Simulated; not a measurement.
Results of a calculation; reference values are marked as such.
Ra11+, 77 electrons, occupied as [Xe] 4f14 5d9.

Code: a radial shooting solver on a logarithmic mesh with Libxc functionals. Model: non-relativistic Kohn-Sham, PBE, spin-polarised, spherical densities, point nucleus; open shells are filled with parallel spins first (spin-orbit coupling, left out, can overturn this in heavy ions); relativity is left out, which matters for an element this heavy.

Energy parts (hartree):
total: -23067.5527
kinetic: 23062.9764
electron-nucleus: -54319.3669
Hartree: 8588.8441
exchange-correlation: -400.0063

Orbitals (lengths in bohr, moments of r in powers of bohr; <r^-3> diverges for s and p1/2; r(90%) holds 90 % of the orbital's charge):
orbital  occ.  eigenvalue (hartree)  <1/r>  r(90%)  <r^-3>
1s up       1             -3370.651  87.44  0.0305       -
1s down     1             -3370.651  87.44  0.0305       -
2s up       1             -583.1435  20.69   0.110       -
2s down     1             -583.1359  20.69   0.110       -
2p up       3             -563.4072  20.73  0.0980   24480
2p down     3             -563.4014  20.73  0.0980   24480
3s up       1             -148.4106  8.109   0.262       -
3s down     1             -148.4072  8.109   0.262       -
3p up       3             -138.8625  8.071   0.254    5480
3p down     3             -138.8592  8.071   0.254    5480
3d up       5             -121.0342  8.016   0.229   991.5
3d down     5             -121.0290  8.016   0.229   991.4
4s up       1             -40.23845  3.635   0.552       -
4s down     1             -40.23326  3.635   0.552       -
4p up       3             -35.91369  3.556   0.559    1379
4p down     3             -35.90801  3.556   0.559    1379
4d up       5             -27.87978  3.397   0.572   226.7
4d down     5             -27.87279  3.397   0.571   226.7
4f up       7             -16.83364  3.138   0.590   56.14
4f down     7             -16.82597  3.138   0.589   56.16
5s up       1             -12.63321  1.661    1.14       -
5s down     1             -12.59687  1.662    1.14       -
5p up       3             -11.01074  1.575    1.20   315.6
5p down     3             -10.97380  1.576    1.20   316.0
5d up       5              -8.19402  1.389    1.36   43.45
5d down     4              -8.15718  1.389    1.36   43.45

The highest occupied level is 5d down at -221.97 eV. Summed over all electrons, <r^2> = 21.30 bohr^2, which gives a Langevin (diamagnetic) susceptibility term of -16.9 x 10^-6 cm^3/mol. Spin moment in Bohr magnetons: 1. For comparison, the ionisation energy in NIST's Atomic Spectra Database is 227 eV (theoretical). In exact Kohn-Sham theory the highest level is minus the ionisation energy, but local and semilocal functionals leave it too shallow, through self-interaction and a potential that decays too fast; potentials with the right tail come closer. The density falls to 0.001 e/bohr^3 at r = 2.23 bohr. The spin density at the nucleus is -0.8231 e/bohr^3 (1s -0.0391, 2s -0.1846, 3s -0.1785, 4s 0.1589, 5s -0.5798). Virial ratio -V/T = 2.00020. The electron density at the nucleus is 4.91e+05 e/bohr^3.

Timing: the run behind this needed 0.18 s of wall time on one thread (processor not recorded).
